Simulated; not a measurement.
Reactions of `N[CH]1[SiH2][GeH2]1`.

Isolated molecules relaxed with PBE0-D4/def2-TZVP; ΔE leaves out vibrations. CCSD(T)/CBS is the MP2 limit (def2-TZVPP, def2-QZVPP) plus CCSD(T) − MP2 in def2-TZVPP, frozen cores. This one scheme is used for every species, atoms too. DFT in def2-TZVPP. Open shells (•) are unrestricted, without spin–orbit coupling. Spin–orbit coupling would lower the free atoms: a little for C, Si; clearly for Ge. Bonds to Ge are less sure, by a few kJ/mol each and by 10 to 20 or more in all where they break to atoms, as the def2 sets lack core-valence functions. Scalar relativity is left out up to krypton. One conformer a species, not always the lowest.

```json
{"reaction": "`N[CH]1[SiH2][GeH2]1` → `[GeH3][SiH]1CN1`", "PBE-D4 (kJ/mol)": "-56", "B2PLYP (kJ/mol)": "-62"}
{"reaction": "`N[CH]1[SiH2][GeH2]1` + H₂ → `[CH2]1[SiH2][GeH2]1` + NH₃", "PBE-D4 (kJ/mol)": "-106", "B2PLYP (kJ/mol)": "-119"}
{"reaction": "`N[CH]1[SiH2][GeH2]1` → `N=[C]([SiH3])[GeH3]`", "PBE-D4 (kJ/mol)": "-11", "B2PLYP (kJ/mol)": "-34"}
{"reaction": "`N[CH]1[SiH2][GeH2]1` → `[SiH3][GeH]1[CH2][NH]1`", "PBE-D4 (kJ/mol)": "-20", "B2PLYP (kJ/mol)": "-26"}
{"reaction": "`N[CH]1[SiH2][GeH2]1` → `C1[NH][GeH2][SiH2]1`", "PBE-D4 (kJ/mol)": "-82", "B2PLYP (kJ/mol)": "-92"}
{"reaction": "`N[CH]1[SiH2][GeH2]1` → `[CH2]1[SiH2][NH][GeH2]1`", "PBE-D4 (kJ/mol)": "-206", "B2PLYP (kJ/mol)": "-237"}
{"reaction": "`N[CH]1[SiH2][GeH2]1` → `[SiH3]/N=[CH]\\[GeH3]`", "PBE-D4 (kJ/mol)": "-44", "B2PLYP (kJ/mol)": "-74"}
{"reaction": "`N[CH]1[SiH2][GeH2]1` → C• + Ge• + 7 H• + N• + Si•", "PBE-D4 (kJ/mol)": "3471", "B2PLYP (kJ/mol)": "3375"}
{"reaction": "`N[CH]1[SiH2][GeH2]1` + H–F → `F[CH]1[SiH2][GeH2]1` + NH₃", "PBE-D4 (kJ/mol)": "23", "B2PLYP (kJ/mol)": "25"}
```

Q: Give the CCSD(T)/CBS values in the same order. (An estimate is asked.)

A: The calculation gave: -54, -115, -23, -24, -88, -236, -58, 3437, 37 kJ/mol.

Largest T1 diagnostic: 0.013, for `[SiH3]/N=[CH]\[GeH3]`.

Wall-clock times of runs on species here (2 to 11 atoms): CCSD(T)/def2-QZVPP single point (3 runs), 0.15 to 10 s each on 2 threads; PBE0-D4/def2-TZVPP single point (12 runs), 0.05 to 14 s each on 2 to 4 threads; PBE0-D4/def2-TZVP relaxation (12 runs), 0.15 s to 2.7 min each on 2 to 4 threads; CCSD(T)/def2-TZVPP single point (12 runs), 0.1 s to 5 min each on 2 to 4 threads. They ran on various AMD EPYC, Arm Neoverse and Intel Xeon processors (where recorded). Some hosts were shared, and the program was a development build.
